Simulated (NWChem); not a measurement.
C2H5FOSi; SMILES O=C[SiH2]CF

```xyz
10

O     -0.4423    -2.5370    -0.0796
C     -0.6316    -1.3361    -0.0358
Si     0.8311    -0.0873     0.1711
C      0.2634     1.6249    -0.4518
F     -0.9362     1.9156     0.2222
H     -1.6730    -0.9363    -0.1000
H      1.1487     0.0014     1.6202
H      2.0129    -0.5821    -0.5829
H      0.0634     1.6391    -1.5313
H      0.9858     2.4226    -0.2373
```
Atoms are numbered in this order, from 1.

Results from NWChem. Medium grid unless said otherwise, to which SCAN and Minnesota functionals are sensitive. All runs use the structure optimised with B3LYP/6-31G* (spherical d). Hybrids' shares of exact exchange are those that their runs print; pure functionals count as 0. The functionals differ in more than this share.

| row | share of exact exchange | highest occupied level (eV) |
|---|---|---|
| PBE/def2-TZVP | 0.00 | -5.66 |
| LDA (Slater exchange, VWN5)/def2-TZVP | 0.00 | -5.79 |
| B3LYP/def2-TZVP | 0.20 | -6.94 |
| PBE0/def2-TZVP | 0.25 | -7.14 |
| M06-2X/def2-TZVP | 0.54 | withheld |

**Question.** Fit a straight line of the last column on the one before it, predict the withheld value, and compare with the run.

**Answer.** 
1. Means of the 4 shown rows: x = 0.113, y = -6.383. Slope Σ(x − x̄)(y − ȳ)/Σ(x − x̄)² = -0.3009/0.05188 = -5.800; intercept -5.730.
2. The shown rows scatter about the line by 0.056 (root mean square); the largest residual is +0.07, at PBE/def2-TZVP.
3. At x = 0.54 (M06-2X/def2-TZVP; beyond the shown range) the line gives -8.86.
4. The run gives -8.59, +0.27 from the line, 4.8 times the scatter.
